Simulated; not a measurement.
Reaction (ligand exchange at a Ga–Se bond): `[CH3][Ga]([Cl])[SeH]` + CH₃OH → `C[O][Ga]([CH3])[Cl]` + H₂Se

Calculated with an electronic-structure code (gas phase, PBE0-D4/def2-TZVP geometries, no zero-point term in ΔE). CBS: MP2 limit from def2 TZ/QZ plus the TZ coupled-cluster correction, frozen cores. This one scheme is used for every species. DFT in def2-TZVPP. B3LYP here is the variant with VWN-RPA as its local correlation; programs differ in this. For Ga, Se outer-core shells are correlated without core-valence functions, which leaves a few kJ/mol of doubt a bond. Scalar relativity is left out up to krypton. Each species was taken in one conformer, which may not be the lowest.

Question: Is it downhill or uphill in electronic energy at CCSD(T)/CBS, and by how much? (Estimate.)

Answer: the program gave: Uphill: ΔE = +54.2 kJ/mol.

Question: What do these levels give: B3LYP-D4, r2SCAN0-D4, B3LYP, BHLYP, CCSD(T)/def2-TZVPP, MP2/def2-QZVPP? (An estimate is asked.)

Answer: the program gave: B3LYP-D4 52.3, r2SCAN0-D4 58.0, B3LYP 52.1, BHLYP 54.0, CCSD(T)/def2-TZVPP 49.0, MP2/def2-QZVPP 54.9 kJ/mol.

Largest T1 diagnostic among the species: 0.013.

From BLYP to BHLYP (50 % exact exchange), in def2-TZVPP and without D4, ΔE moves by +5.5 kJ/mol. At CCSD(T), def2-SVP lies −16.0 kJ/mol from the extrapolated value and def2-TZVPP −5.3 kJ/mol. Leaving LDA and LC-ωPBE aside and taking each functional with its dispersion term where it has one, the values, not all of them listed here, spread over 15.1 kJ/mol, from CAM-B3LYP-D4 to HSE06-D4. LDA lies −4.5 kJ/mol from PBE without D4.

Wall-clock times of runs on species here (3 to 11 atoms): LC-wPBE/def2-TZVPP single point (3 runs), 0.72 to 2 s each; B3LYP-D4/def2-TZVPP single point (4 runs), 0.81 to 3.7 s each; PBE0-D4/def2-TZVP relaxation (4 runs), 3.7 to 58 s each; PBE0-D4/def2-TZVP vibrational analysis (4 runs), 4.5 s to 1.7 min each. They ran on 2 to 4 threads of various AMD EPYC and Intel Xeon processors (where recorded). Some hosts were shared with other jobs. The program was a development build.
